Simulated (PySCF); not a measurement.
## Small edits and their spectra

Starting compound: `InChI=1S/C2H7F3OSi2/c3-2(4,5)6-1(7)8/h1H,7-8H3`.

1H NMR (500 MHz, computed): δ 4.44 (sept, 1H), 4.16 (d, 6H). 13C{1H} NMR (computed): δ 131.3 (C), 61.8 (CH).

One computed conformer, isolated molecule, fast rotation and ring inversion assumed for equivalent nuclei, non-relativistic Hamiltonian. Shielding tensors at PBE0/pcSseg-1 (GIAO); GFN2-xTB structure; PySCF 2.14.0 with density-fitted response routines.

Scale: 1H (σ = 31.72 ppm), 13C (σ = 186.93 ppm) vs TMS (reference shieldings calculated alike). Splittings of carbon signals by F and P are missing where no couplings were computed. Where no couplings were computed, multiplicities follow the n + 1 count of equivalent neighbours, and m marks all less simple cases (inequivalent or close neighbours, rings, F or P nearby). Shifts are as computed. Against solution values, carbons near 30 ppm lie about +3 ppm off and those near 130 ppm about +5 ppm. Of 1309 compounds with measured shifts, 239 miss one by over three times the rms of a fit or turn the order of signals round; such compounds aren't used in these exercises.

Product 1. 1H NMR (500 MHz, computed): δ 4.36 (sept, 1H), 4.12 (d, 6H). 13C{1H} NMR (computed): δ 56.4 (CH).

Product 2. 1H NMR (500 MHz, computed): δ 4.08 (m, 3H), 4.07 (m, 2H). 13C{1H} NMR (computed): δ 131.6 (C), 56.9 (CH2).

Product 3. 1H NMR (500 MHz, computed): δ 4.65 (m, 1H), 4.51 (m, 1H), 4.50 (m, 1H), 4.13 (d, 3H), 2.05 (m, 1H). 13C{1H} NMR (computed): δ 131.3 (C), 107.1 (CH), 83.6 (C), 65.0 (CH).

Product 4. 1H NMR (500 MHz, computed): δ 4.93 (m, 2H), 4.82 (sept, 1H), 4.14 (d, 6H). 13C{1H} NMR (computed): δ 133.2 (C), 53.5 (CH).

Each product comes from one edit: H on Si replaced by ethynyl (`C#C[SiH2][C@H]([SiH3])OC(F)(F)F`); terminal Si group replaced by H (`FC(F)(F)OC[SiH3]`); SiH2 inserted into a F-C bond (`F[SiH2]C(F)(F)OC([SiH3])[SiH3]`); C replaced by Si (`F[Si](F)(F)OC([SiH3])[SiH3]`). Which is which?

Results:


- Product 1: C replaced by Si, F[Si](F)(F)OC([SiH3])[SiH3]. δH 4.36: hydrogen on an sp3 CH bonded to O and 2 Si; its carbon carries O, an electronegative neighbour. δH 4.12: hydrogen on a silicon bonded to C.
- Product 2: terminal Si group replaced by H, FC(F)(F)OC[SiH3]. δH 4.08: hydrogen on a silicon bonded to C. δH 4.07: hydrogen on an sp3 CH2 bonded to O and Si; its carbon carries O, which withdraws density.
- Product 3: H on Si replaced by ethynyl, C#C[SiH2][C@H]([SiH3])OC(F)(F)F. δC 83.6: alkyne carbon; the triple bond shields along its axis, which puts it between sp3 and sp2 carbons. δC 65.0: sp3 CH bonded to O and 2 Si; deshielded by the electronegative neighbour.
- Product 4: SiH2 inserted into a F-C bond, F[SiH2]C(F)(F)OC([SiH3])[SiH3]. δH 4.82: hydrogen on an sp3 CH bonded to O and 2 Si; its carbon carries O, hence the downfield position. δH 4.14: hydrogen on a silicon bonded to C.

Timing: 5 timed runs behind this (PBE0/pcSseg-1 NMR shielding; inputs of 12 to 18 atoms) took 30 s to 1.7 min of wall time each (median 66 s), on one thread of Arm Neoverse N1. The hosts were shared with other jobs, which can slow a run.
